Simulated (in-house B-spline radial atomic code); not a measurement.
Radial electron density of U6+, [Xe] 4f14 5d10 6s2 6p6. Level of theory: Dirac-Kohn-Sham B3LYP, spherical fractional occupations, Fermi nucleus of rms radius 5.8571 fm; calculated with an all-electron radial atomic-structure program (B-spline basis).

Columns: r (bohr), 4πr²n(r) (electrons per bohr), bar.

```
 0.00027    3.555 #
0.000336    4.944 #
0.000417    6.797 ##
0.000518     9.29 ##
0.000644    12.62 ###
  0.0008    17.01 ####
0.000994    22.72 ######
 0.00123    29.92 #######
 0.00153     39.2 ##########
 0.00191    50.85 #############
 0.00237    64.38 ################
 0.00294    79.83 ####################
 0.00366     96.8 ########################
 0.00454    113.4 ############################
 0.00565    128.3 ################################
 0.00701    138.7 ##################################
 0.00872    142.7 ###################################
  0.0108    139.9 ###################################
  0.0135    132.1 #################################
  0.0167    125.8 ###############################
  0.0208    127.6 ################################
  0.0258    141.6 ###################################
  0.0321    163.1 ########################################
  0.0398    177.4 ############################################
  0.0495    172.2 ###########################################
  0.0615    152.9 ######################################
  0.0764    143.9 ####################################
   0.095    159.1 #######################################
   0.118    172.9 ###########################################
   0.147    151.4 ######################################
   0.182    114.4 ############################
   0.226    108.4 ###########################
   0.281      124 ###############################
   0.349    109.7 ###########################
   0.434    69.36 #################
   0.539    44.96 ###########
    0.67    38.27 #########
   0.833    29.03 #######
    1.03    18.07 ####
    1.29    11.72 ###
     1.6    8.036 ##
    1.98    4.094 #
    2.47    1.214 
    3.06   0.2042 
    3.81  0.01552 
    4.73 0.0004725 
    5.88  4.9e-06
```

On this grid the curve has 4 maxima, near 0.00872, 0.0398, 0.118, 0.281 bohr.

The 6p3/2 radial function P(r) = rR(r), positive near the nucleus, with its small component Q(r) (sign convention: Q ≈ (P' + κP/r)/2c):

```
r (bohr)         P           Q
0.000994   0.00136  -0.0002344
 0.00153  0.002989  -0.0005179
 0.00237  0.006552   -0.001142
 0.00366   0.01397    -0.00245
 0.00565   0.02878   -0.005094
 0.00872   0.05615     -0.0101
  0.0135    0.1008    -0.01871
  0.0208    0.1554    -0.03069
  0.0321    0.1826    -0.04179
  0.0495    0.1037    -0.04043
  0.0764   -0.1142    -0.01545
   0.118   -0.2493     0.01881
   0.182   0.04349     0.01982
   0.281    0.3538    -0.01053
   0.434   -0.1371    -0.01216
    0.67   -0.5014    0.008991
    1.03    0.3353    0.006435
     1.6    0.9409   -0.004607
    2.47    0.4603   -0.003481
    3.81   0.05737  -0.0004801
    5.88  0.001071  -9.079e-06
```

The run behind this needed 4 s on one thread (processor not recorded).
